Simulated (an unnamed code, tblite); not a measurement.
Forces on cis-NiMe2(NCMe)2 (C6H12N2Ni) at its r2SCAN-D4/def2-SVP geometry. Charge 0, multiplicity 1.

The xTB rows come from tblite. The restricted singlet is unstable towards broken spin symmetry in Hartree–Fock (as tested in another run); at PBE-D4/def2-TZVP, PBE0-D4/def2-TZVP this wasn't settled.

GFN2-xTB (tblite), largest force 2.15 eV/Å:

```xyz
21
positions Å, forces eV/Å
Ni    0.632    0.520    0.337   -0.373   -0.315   -0.200
C     0.741    2.099    1.437    0.269    0.210    0.109
H     0.900    2.976    0.780   -0.090   -0.121    0.201
H     1.574    2.072    2.159   -0.331    0.180   -0.040
H    -0.201    2.256    1.994    0.224   -0.023   -0.078
C     2.559    0.580    0.313    0.230    0.208    0.163
H     2.985    1.593    0.386    0.143   -0.366   -0.115
H     2.946    0.102   -0.606   -0.053    0.143    0.170
H     2.927   -0.002    1.180   -0.012    0.098   -0.201
N     0.658   -1.040   -0.651    0.077   -1.842   -1.114
C     0.729   -2.047   -1.235   -0.009    1.214    0.760
C     0.852   -3.304   -1.945   -0.001    0.031    0.010
H    -0.140   -3.738   -2.143    0.267    0.214    0.107
H     1.436   -4.025   -1.351   -0.183    0.320   -0.116
H     1.365   -3.153   -2.908   -0.161    0.063    0.342
N    -1.212    0.600    0.362   -2.137    0.153    0.017
C    -2.372    0.720    0.367    1.428   -0.050   -0.012
C    -3.808    0.909    0.378    0.032   -0.007    0.008
H    -4.312    0.101   -0.175    0.247    0.210    0.153
H    -4.072    1.870   -0.092    0.201   -0.302    0.139
H    -4.188    0.913    1.412    0.231   -0.017   -0.302
```

PBE-D4/def2-TZVP (unnamed code), largest force 0.47 eV/Å:

```
Ni -0.121 -0.103 -0.065
C 0.117 0.391 0.242
H -0.020 -0.124 0.008
H -0.065 -0.044 -0.083
H 0.066 -0.074 -0.078
C 0.448 0.070 0.065
H -0.079 -0.068 -0.007
H -0.098 0.038 0.057
H -0.097 0.036 -0.057
N 0.063 -0.239 -0.155
C 0.011 0.062 0.041
C 0.000 -0.036 -0.024
H 0.038 0.014 0.005
H -0.024 0.026 -0.026
H -0.021 -0.008 0.036
N -0.283 0.061 0.036
C 0.073 0.009 0.002
C -0.043 -0.001 0.002
H 0.016 0.031 0.022
H 0.008 -0.039 0.019
H 0.011 -0.001 -0.041
```

PBE0-D4/def2-TZVP (unnamed code), largest force 2.59 eV/Å:

```
Ni 0.494 0.398 0.260
C 0.000 0.279 0.152
H -0.057 -0.267 0.176
H -0.254 -0.024 -0.227
H 0.258 -0.015 -0.134
C 0.299 -0.035 0.015
H -0.156 -0.295 -0.031
H -0.073 0.128 0.243
H -0.114 0.153 -0.243
N 0.158 -2.218 -1.326
C -0.085 1.681 0.998
C 0.019 -0.237 -0.144
H 0.263 0.154 0.073
H -0.164 0.248 -0.138
H -0.144 0.005 0.291
N -2.579 0.246 0.041
C 1.949 -0.158 -0.013
C -0.277 0.026 0.009
H 0.177 0.211 0.149
H 0.129 -0.273 0.132
H 0.156 -0.007 -0.283
```

Wall times with 21 atoms in the input: PBE-D4/def2-TZVP single point in the unnamed code, 5.5 s on 4 threads; PBE0-D4/def2-TZVP single point in the unnamed code, 15 s on 4 threads. They ran on AMD EPYC 7R13. The times give a sense of scale, and aren't a controlled comparison. The hosts were shared, so the times are rough. The unnamed code was a development build.
